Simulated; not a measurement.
No IV, configuration [Rn] 5f13. All-electron calculation, scalar-relativistic Kohn-Sham, LDA (Slater exchange, VWN5 correlation), spin-polarised, spherical densities, finite nucleus; open shells are filled with parallel spins first (spin-orbit coupling, left out, can overturn this in heavy ions); Fermi nuclear charge, rms radius 5.9 fm (estimated from 0.836 A^(1/3) + 0.57 fm). Program: a radial shooting solver on a logarithmic mesh with Libxc functionals.

Normalised radial functions P(r) = r R(r), r in bohr:

```
   r/bohr * 6s down, o 5f up, + 5f down (the largest magnitude, 1.08, reaches the edge; | marks zero, & curves that meet)
 0.001991                             &  *
  0.00272                             &   *
 0.003716                             &   *
 0.005036                             &   *
  0.00688                             &  *
 0.009399                             & *
  0.01284                             &
  0.01754                          *  &
  0.02396                        *    &
  0.03274                       *     &
  0.04437                          *  |&
  0.06062                             | &*
  0.08281                             |    &  *
   0.1131                             |     *  &
   0.1546                         *   |            &
   0.2111                  *          |             &
   0.2885                           * |       &
   0.3909                        &    |            *
   0.5341          &                  |          *
   0.7296  &               *          |
   0.9968  *  &                       |
    1.362     *      &                |
     1.86                  * &        |
    2.542                         &*  |
    3.445                            &*
    4.706                             &
    6.429                             &
    8.783                             &
```

6s down: eigenvalue -94.236 eV, 5 radial nodes at r = 0.0126, 0.0533, 0.138, 0.300, 0.637 bohr, <r> = 1.19 bohr, 90 % of the charge inside 1.70 bohr. 5f up: eigenvalue -37.265 eV, 1 radial node at r = 0.356 bohr, <r> = 1.01 bohr, 90 % of the charge inside 1.59 bohr. 5f down: eigenvalue -36.691 eV, 1 radial node at r = 0.356 bohr, <r> = 1.01 bohr, 90 % of the charge inside 1.60 bohr.

Time and hardware: the run behind this took 0.48 s on one thread (processor not recorded).
